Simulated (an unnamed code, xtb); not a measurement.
One start relaxed at several levels (xtb for GFN2-xTB, else the unnamed code in def2-TZVP with def2 ECPs; the unnamed code runs restricted): Pb2Br2, start arrangement: one intended bridge.

```xyz
4

Pb    -0.7277    -1.7849    -1.4642
Pb     0.1747     0.1279     0.5492
Br     0.9600     0.6653     3.0429
Br    -0.4071     0.9916    -2.1282
```
Charge 0, spin multiplicity 1.

Bonds are judged by distance (1.2 times the sum of covalent radii, 1.32 for bridging hydrogen, 1.5 where pieces are held stiffly; atoms across a flat four-ring of two O, N, S or halogen bridges, and doubly bridged s-block atoms, are not joined).

```csv
level,first stationary point,lowering from it (kcal/mol),final structure,point group,Br–Pb bonds (Å),Pb–Pb bonds (Å),lowest mode (cm⁻¹),"rough cost (core-s, shared machine)"
GFN2-xTB,very flat minimum (lowest mode 6 cm⁻¹; its symmetry is not resolved),0.0,a trans-bent chain Br–Pb–Pb–Br,C2h,2.616,3.306,6,-
PBE0-D3(BJ),minimum,0.0,?,?,?,?,71,600
```

**Question.** Estimate the withheld PBE0-D3(BJ) entries.

**Answer.** 
- PBE0-D3(BJ), final structure: three-dimensional, 5 bonds (2 Br with 2 neighbours, 2 Pb with 3 neighbours)
- PBE0-D3(BJ), point group: C2v
- PBE0-D3(BJ), Br–Pb bonds (Å): 2.845 to 2.846
- PBE0-D3(BJ), Pb–Pb bonds (Å): 2.980

Spin–orbit coupling is left out, which matters for heavy atoms.
GFN2-xTB: Another start of this set ends 20.1 kcal/mol lower at this level (three-dimensional, 5 bonds (2 Br with 2 neighbours, 2 Pb with 3 neighbours); C2v).
PBE0-D3(BJ): The run left the plane of its flat start without a push: numerical noise or an electronic solution of lower symmetry broke it.
